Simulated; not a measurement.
Values are calculated unless marked as measured or tabulated.
Species: the zirconium anion Zr0.25-. Configuration: [Kr] 5s2 4d(up 2, down 0.25) (fractional occupations, a model configuration). Level of theory: scalar-relativistic Kohn-Sham, PBE, spin-polarised, spherical densities, point nucleus (a radial shooting solver on a logarithmic mesh with Libxc functionals).

X-ray form factor f0, the Fourier transform of the density (f0(0) = 40.25):

sin(theta)/lambda (1/angstrom),f0 (electrons)
0.05,39.048
0.1,36.462
0.15,33.789
0.2,31.365
0.25,29.144
0.3,27.102
0.4,23.614
0.5,20.886
0.6,18.676
0.8,14.982
1,11.885
1.25,9.020
1.5,7.248
2,5.553

Cost: the run behind this took 0.21 s (wall time) on one thread (processor not recorded).
